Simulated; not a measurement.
Reactions of CH5Al2F, SMILES `[CH3][AlH][AlH][F]`.

Isolated molecules relaxed with PBE0-D4/def2-TZVP; ΔE leaves out vibrations. CCSD(T)/CBS adds triple-zeta CCSD(T) − MP2 to the extrapolated MP2 energy (def2 sets, frozen cores). This one scheme is used for every species, atoms too. DFT in def2-TZVPP. B3LYP here is the variant with VWN-RPA as its local correlation; programs differ in this. No spin–orbit coupling; open shells (•) take unrestricted orbitals. Spin–orbit coupling would lower the free atoms: a little for Al, C, F. Bonds to Zn are less sure, by a few kJ/mol each and by 10 to 20 or more in all where they break to atoms, as the def2 sets lack core-valence functions. Scalar relativity is left out up to krypton. Each species was taken in one conformer, which may not be the lowest.

```tsv
reaction	B3LYP-D4 (kJ/mol)
`[CH3][AlH][AlH][F]` + `C[SiH2]N` → `[CH3][AlH][NH][SiH2]C` + `[F][AlH2]`	-112
`[CH3][AlH][AlH][F]` + `O[SiH3]` → `[F][AlH][O][SiH3]` + `[CH3][AlH2]`	-167
`[CH3][AlH][AlH][F]` + H₂ → `[F][AlH2]` + `[CH3][AlH2]`	-18
`[CH3][AlH][AlH][F]` + `CBN` → `CB[NH][AlH][CH3]` + `[F][AlH2]`	-81
`[CH3][AlH][AlH][F]` + `[NH2][ZnH]` → `[NH2][Zn][AlH][F]` + `[CH3][AlH2]`	-35
`[CH3][AlH][AlH][F]` + `CN[SiH3]` → `C[N]([SiH3])[AlH][F]` + `[CH3][AlH2]`	-100
`[CH3][AlH][AlH][F]` → 2 Al• + C• + F• + 5 H•	2879
`[CH3][AlH][AlH][F]` + `NBO` → `[CH3][AlH][O]BN` + `[F][AlH2]`	-149
`[CH3][AlH][AlH][F]` + `O[SiH3]` → `[CH3][AlH][O][SiH3]` + `[F][AlH2]`	-172
`[CH3][AlH][AlH][F]` + `N[SiH2]N` → `N[SiH2][NH][AlH][F]` + `[CH3][AlH2]`	-105
```

**Question.** Give the CCSD(T)/CBS values in the same order. (An estimate is asked.)

**Answer.** The calculation gave: -111, -164, -15, -81, -33, -100, 2905, -145, -167, -103 kJ/mol.

Largest T1 diagnostic: 0.018, for Al•.

Wall-clock times of runs on species here (2 to 15 atoms): PBE0-D4/def2-TZVPP single point (19 runs), 0.05 to 6 s each; PBE0-D4/def2-TZVP vibrational analysis (16 runs), 0.15 s to 3.6 min each. They ran on 2 to 4 threads of various AMD EPYC, Arm Neoverse and Intel Xeon processors (where recorded). Some hosts were shared, so the times are rough. The program was a development build.
